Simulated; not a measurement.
Reactions of CH₈OSSi₂ (`[SiH3]OC[SiH2]S`).

Gas-phase electronic energies from the program, PBE0-D4/def2-TZVP geometries. CCSD(T)/CBS adds triple-zeta CCSD(T) − MP2 to the extrapolated MP2 energy (def2 sets, frozen cores). This one scheme is used for every species. Functionals use def2-TZVPP. B3LYP here is the variant with VWN-RPA as its local correlation; programs differ in this. For Ga, Ge, Se outer-core shells are correlated without core-valence functions, which leaves a few kJ/mol of doubt a bond. Scalar relativity is left out up to krypton. Each species was taken in one conformer, which may not be the lowest. Close contacts that the SMILES don't draw, and that count in the energies: S···Ga 2.67 Å in `[CH3][GaH][CH2]S`; S···Ga 2.84 Å in `[CH3][GaH][SiH2]S`; S···B 2.17 Å in `BC=S`; Se···B 2.31 Å in `BC(O)=[Se]`.

```csv
reaction,B3LYP-D4 (kcal/mol),CCSD(T)/CBS(def2) (kcal/mol)
`[SiH3]OC[SiH2]S` + `OCS` → `SCO[SiH2]S` + `CO[SiH3]`,-29.1,-28.3
`[SiH3]OC[SiH2]S` + `[CH3][GaH][CH2]S` → `[CH3][GaH][SiH2]S` + `[SiH3]OCCS`,-0.3,0.6
`[SiH3]OC[SiH2]S` → `CS[SiH2]O[SiH3]`,-40.2,-41.3
`[SiH3]OC[SiH2]S` + H₂ → `[SiH3]S` + `CO[SiH3]`,-6.6,-6.6
`[SiH3]OC[SiH2]S` + `[F][GeH3]` → `S[SiH2][GeH3]` + `FCO[SiH3]`,16.8,17.2
`[SiH3]OC[SiH2]S` + `BC=S` → `S=C[SiH2]S` + `BCO[SiH3]`,3.5,3.6
`[SiH3]OC[SiH2]S` → `OC[SiH2]S` + `[SiH2]`,76.9,77.3
`[SiH3]OC[SiH2]S` + CH₃SH → `CS[SiH2]S` + `CO[SiH3]`,-18.1,-18.5
`[SiH3]OC[SiH2]S` + `BC(O)=[Se]` → `BC(=[Se])[SiH2]S` + `OCO[SiH3]`,4.7,1.6
`[SiH3]OC[SiH2]S` + `C[N](C)[AlH][Cl]` → `[SiH3]OC[SiH2]Cl` + `C[N](C)[AlH][SH]`,4.7,4.5
```

Largest T1 diagnostic: 0.021, for `BC=S`.

Wall-clock times of runs on species here (2 to 13 atoms): PBE0-D4/def2-TZVPP single point (26 runs), 0.05 to 16 s each on 2 to 4 threads, plus one NVIDIA H100 GPU for one of the runs; PBE0-D4/def2-TZVP vibrational analysis (21 runs), 0.15 s to 4.9 min each on 2 to 4 threads. They ran on various AMD EPYC, Arm Neoverse and Intel Xeon processors (where recorded). Some hosts and some GPUs were shared, and the program was a development build.
